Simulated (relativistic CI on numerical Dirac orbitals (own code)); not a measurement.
Computed by Dirac-Coulomb-Breit CI, separate exchange-only KLI orbitals for each configuration, model QED (radiative potential, 1s self-energy scaled to tabulated hydrogen-like ionisation energies), unscaled Slater integrals (own radial code, finite nucleus).

Configuration list (outside the closed core [Ne]): 3s2.3p6.3d, 3s2.3p5.3d2, 3s.3p6.3d2, 3s2.3p6.4s, 3s2.3p6.4p, 3s2.3p6.4d, 3s2.3p5.3d.4s, 3s2.3p6.4f, 3s2.3p5.3d.4p, 3s2.3p5.3d.4d, 3s2.3p5.3d.4f, 3s.3p6.3d.4s, 3s2.3p6.5s, 3s.3p6.3d.4p, 3s2.3p6.5p, 3p6.3d2.4p, 3s2.3p6.5d, 3s2.3p6.5f, 3s2.3p6.5g, 3s.3p6.3d.4d, 3s.3p6.3d.4f, 3p6.3d3, 3p5.3d4, 3p5.3d3.4s, 3p6.3d2.4s, 3p5.3d2.4s2, 3p6.3d2.4d, 3p5.3d3.4d, 3p5.3d2.4s.4d. Double excitations out of closed p, d and f shells are left out; levels of such configurations are missing from the list, as are those of other unlisted configurations, and high levels can miss mixing partners. These lack a partner that the ground configuration has and come out too high: 3s2.3p5.3d.4p, 3s2.3p5.3d.4f.

At this charge energies of transitions that change n are usually good to better than 1 %, and those within a shell (Δn = 0) to a few per cent.

Outline of the computed level scheme of Es LXXXI. Lowest level of each configuration: 3s2.3p6.3d 2D_3/2 at 0.00 eV; 3s2.3p5.3d2 4D°_3/2 at 374.25 eV; 3s.3p6.3d2 4F_3/2 at 2207.12 eV.

Some strong electric-dipole decays among the lowest 45 levels: 3s2.3p5.3d2 2D°_3/2 → 3s2.3p6.3d 2D_3/2 (6.7e+13 s⁻¹); 3s.3p6.3d2 4P_1/2 → 3s2.3p5.3d2 2P°_3/2 (6.5e+13 s⁻¹); 3s.3p6.3d2 4F_5/2 → 3s2.3p5.3d2 2G°_7/2 (4.7e+13 s⁻¹); 3s2.3p5.3d2 2P°_3/2 → 3s2.3p6.3d 2D_5/2 (4.4e+13 s⁻¹); 3s2.3p5.3d2 2D°_5/2 → 3s2.3p6.3d 2D_5/2 (4.3e+13 s⁻¹); 3s2.3p5.3d2 2F°_7/2 → 3s2.3p6.3d 2D_5/2 (4.1e+13 s⁻¹); 3s2.3p5.3d2 2P°_1/2 → 3s2.3p6.3d 2D_3/2 (3.4e+13 s⁻¹); 3s.3p6.3d2 4F_3/2 → 3s2.3p5.3d2 4D°_3/2 (2.6e+13 s⁻¹).

LS names give the leading component of a level, which can be under half, so a name can repeat, a term be missing and a line seem to break the LS rules.

The calculation behind this needed 3.3 s (wall time) on one thread of Intel Xeon Platinum 8375C (Ice Lake). The host was shared, so the time is rough.
